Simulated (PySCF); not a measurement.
Compound: C₅H₁₀GeN₂Si.
Atom-mapped SMILES: `[CH2:1]=[CH:2][c:3]1[cH:4][n:5]([GeH3:6])[n:7][c:8]1[SiH3:9]`

NICS is the negative of the GIAO shielding at a point without a nucleus: at the ring centre (0) and 1 Å above and below it (1); zz is the component along the ring normal. Level: GIAO PBE0/pcSseg-1 (PySCF, non-relativistic, gas phase) on the PBE0-D3(BJ)/def2-SVP geometry, one conformer. Spin–orbit coupling is left out although an atom past zinc is present.

Ring bond lengths (Å), with Mayer bond orders in brackets: C3–C4 1.387 (1.40), C4–N5 1.357 (1.10), N5–N7 1.340 (1.17), N7–C8 1.332 (1.47), C8–C3 1.430 (1.23).

**Question.** Give the NICS values of each ring in ppm.

**Answer.** 
```
          ring                                                 type  NICS(0)  NICS(1), two faces  NICS(1)zz, two faces  rms pucker (Å)  centre to ring atoms, mean (Å)
C3–C4–N5–N7–C8  5-membered ring with 2 N; formal bonds all aromatic    -11.5       -11.6 / -11.6         -28.6 / -28.7            0.00                            1.16
```

**Question.** What can be read from them?

**Answer.** 
- C3–C4–N5–N7–C8: mean NICS(1)zz -28.6 ppm, shielded. The ring is flat and has no four-coordinate atom; by the NICS criterion it is aromatic.

**Question.** How equal are the bonds by HOMA? HOMA = 1 − mean of α(R − Ropt)² over the ring bonds, with Krygowski's 1993 parameters (CC: Ropt 1.388 Å, α 257.7 Å⁻²; CN: Ropt 1.334 Å, α 93.52 Å⁻²; NN: Ropt 1.309 Å, α 130.33 Å⁻²).

**Answer.** 
- C3–C4–N5–N7–C8: HOMA 0.87; the largest term is that of C8–C3, α(R − Ropt)² = 0.46. The geometric and the magnetic index point the same way.

**Question.** At the first NICS(1) probe listed for ring C3–C4–N5–N7–C8, 1 Å off the ring, what do the in-plane components average?

**Answer.** The isotropic value is a third of the trace: (3 × -11.6 − (-28.6))/2 = -3.1 ppm.

**Question.** List the ring angles and the Hirshfeld charges of the ring atoms.

**Answer.** 
- C3–C4–N5–N7–C8: C3 103.9° (-0.048 e), C4 107.3° (-0.022 e), N5 112.0° (-0.057 e), N7 106.2° (-0.147 e), C8 110.6° (-0.075 e); sum 540.0° against 540° for a flat convex ring.

**Question.** How shielded are the nuclei of the rings and their hydrogens (means over atoms taken as equivalent)?

**Answer.** 
| atoms | environment | σ isotropic (ppm) | principal values of the symmetric part, first atom (ppm) |
| --- | --- | --- | --- |
| C3 | substituted aromatic carbon | 50.7 | -12.2, 25.9, 138.4 |
| C4 | aromatic CH next to a ring nitrogen | 48.4 | -33.0, 45.3, 132.9 |
| N5 | pyrrole-type nitrogen | 26.6 | -85.9, 35.8, 129.8 |
| N7 | pyridine-type nitrogen | -106.5 | -339.1, -134.7, 154.4 |
| C8 | substituted aromatic carbon | 33.5 | -41.9, 16.4, 125.8 |
| H on C4 | aromatic hydrogen | 23.37 | 19.6, 22.3, 28.2 |

**Question.** How do the values depend on the level or the medium?

**Answer.** 
| level | NICS(0), C3–C4–N5–N7–C8 | mean NICS(1)zz, C3–C4–N5–N7–C8 |
| --- | --- | --- |
| PBE0/pcSseg-1, gas | -11.5 | -28.6 |
| PBE0/pcSseg-1, IEF-PCM benzene | -11.4 | -28.7 |
| PBE0/pcSseg-1, IEF-PCM dimethylsulfoxide | -11.3 | -28.7 |

The geometry is the same throughout; the continuum's cavity takes Bondi-type radii × 1.2.

The values belong to the conformer `[CH2:1]=[CH:2][c:3]1[cH:4][n:5]([GeH3:6])[n:7][c:8]1[SiH3:9]`: C1–C2–C3–C4 -3°.

Time and hardware: 3 timed runs behind this (PBE0/pcSseg-1 NMR shielding; inputs of 19 atoms) needed 92 s to 2 min of wall time each, on one thread of Arm Neoverse N1. The hosts were shared with other jobs, which can slow a run.
